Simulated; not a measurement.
Loss of NH3: GaH(CH3)2(NH3) → GaH(CH3)2 + NH3

Species: GaH(CH3)2(NH3), singlet; GaH(CH3)2, singlet; NH3 (ammonia) `N`, singlet. 

Shapes, held fixed at every level: PBE0-D4/def2-TZVP. Programs: an electronic-structure code. Electronic energies: no zero-point or thermal term.

```tsv
level	kind	ΔE (kJ/mol)	less CCSD(T)/def2-TZVPP	core time (sum over the molecules)
SPW92/def2-TZVPP	LDA	+107.5	+16.0	8.8 s
PBE-D4/def2-TZVPP	GGA	+84.0	-7.5	17 s
B3LYP-D4/def2-TZVPP	global hybrid	+81.7	-9.8	32 s
PBE0-D4/def2-TZVPP	global hybrid	+87.6	-3.9	20 s
MP2/def2-TZVPP	perturbation theory	+92.5	+1.0	–
CCSD(T)/def2-SVP	coupled cluster or CI	+104.6	+13.1	54 s
CCSD(T)/def2-TZVPP	coupled cluster or CI	+91.5	0.0	22 min
```

The highest level, CCSD(T)/def2-TZVPP, gives ΔE = +91.5 kJ/mol; the levels span +81.7 to +107.5. The column of differences is taken from that level and isn't an error. No measured value is set beside it here. Relativity is left out for Ga. Outer-core shells of Ga are correlated in most correlated rows, in sets that cover them unevenly. Core time is wall time times threads, on shared x86 and Arm servers, and rough.

Run times: 20 timed runs behind this (inputs of 4 to 14 atoms) took 0.31 s to 5.3 min of wall time each (median 2.5 s), on 2 to 4 threads of AMD EPYC 7R13 or Arm Neoverse V1 (where recorded). Some hosts were shared, and the program was a development build.
